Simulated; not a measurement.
The radon ion Rn13+, configuration [Xe] 4f14 5d5.

All-electron calculation, scalar-relativistic Kohn-Sham, BLYP, spin-unpolarised, spherical densities, point nucleus. Program: a radial shooting solver on a logarithmic mesh with Libxc functionals.

Energy parts (eV):
total: -639631.07
kinetic: 734345.68
electron-nucleus: -1588368.14
Hartree: 225603.89
exchange-correlation: -11212.51

Orbitals (lengths in bohr, moments of r in powers of bohr; r(max) is where P^2 peaks):
| orbital | occ. | eigenvalue (eV) | <r^4> | r(max) | <r^2> | <1/r> |
|---|---|---|---|---|---|---|
| 1s | 2 | -98900.48 | 2.775e-07 | 0.009115 | 0.0003147 | 109.5 |
| 2s | 2 | -18203.87 | 0.00003924 | 0.05338 | 0.004746 | 25.75 |
| 2p | 6 | -15465.64 | 0.00003374 | 0.04490 | 0.004118 | 22.18 |
| 3s | 2 | -4640.874 | 0.001396 | 0.1507 | 0.03044 | 9.529 |
| 3p | 6 | -3866.944 | 0.001597 | 0.1519 | 0.03194 | 8.508 |
| 3d | 10 | -3127.687 | 0.001226 | 0.1238 | 0.02649 | 7.952 |
| 4s | 2 | -1281.984 | 0.02935 | 0.3371 | 0.1431 | 4.132 |
| 4p | 6 | -1028.346 | 0.03977 | 0.3573 | 0.1648 | 3.686 |
| 4d | 10 | -750.4219 | 0.05136 | 0.3616 | 0.1820 | 3.327 |
| 4f | 14 | -447.4174 | 0.06748 | 0.3196 | 0.1920 | 2.970 |
| 5s | 2 | -423.1371 | 0.5459 | 0.7116 | 0.6265 | 1.843 |
| 5p | 6 | -345.1270 | 0.8418 | 0.7849 | 0.7743 | 1.620 |
| 5d | 5 | -255.5977 | 1.529 | 0.8873 | 1.031 | 1.374 |

The highest occupied level is 5d at -255.60 eV. For comparison, the ionisation energy in NIST's Atomic Spectra Database is 264 eV (theoretical). In exact Kohn-Sham theory the highest level is minus the ionisation energy, but local and semilocal functionals leave it too shallow, through self-interaction and a potential that decays too fast; potentials with the right tail come closer. The density falls to 0.001 e/bohr^3 at r = 2.14 bohr.

Beside tabulated values, note that spin-unpolarised runs miss the spin-polarisation part of the exchange energy of open shells, and scalar-relativistic runs lack spin-orbit coupling.

The calculation behind this took 0.17 s of wall time on one thread (processor not recorded).
